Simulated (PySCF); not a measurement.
# Polarisability and C₆ of Rn⁺ (radon, charge +1)

[Xe] 4f14 5d10 6s2 6p5, 2P determinant. Calculation: PySCF 2.14, in aug-cc-pwCVTZ-DK3 (11s10p8d5f1g, 125 functions); scalar relativity by spin-free X2C-1e. Coupled (time-dependent) response in atomic units; α is the mean over directions.

```json
{"method": "PBE0", "mean α (bohr³)": "22.05", "α xx, yy, zz": "20.72, 22.71, 22.71", "C₆ (like pair)": "224.8", "S(−4)": "74.79"}
```

S(−4) is the Cauchy moment in α(ω) = α(0) + S(−4) ω² + …

Spin-orbit coupling is absent.

α(iu) at PBE0:

```tsv
u (hartree)	α(iu) (bohr³)
0	22.05
0.0500	21.86
0.100	21.33
0.200	19.48
0.300	17.13
0.500	12.66
0.750	8.768
1.00	6.387
1.50	3.900
2.00	2.700
3.00	1.568
5.00	0.7372
```

A single London oscillator, α(iu) = α/(1 + u²/ω²), gives C₆ = (3/4) ω α². Matching the computed C₆ needs ω = 4 × 224.8 / (3 × 22.05²) = 0.616 hartree.

For an ion, C₆ is the dispersion term alone; charge-induced terms of lower order in 1/R come first.

The components differ because the open shell of this determinant is not spherical; for a pure term their mean is the scalar polarisability.

Spin-orbit coupling, absent here, splits the open shell strongly.
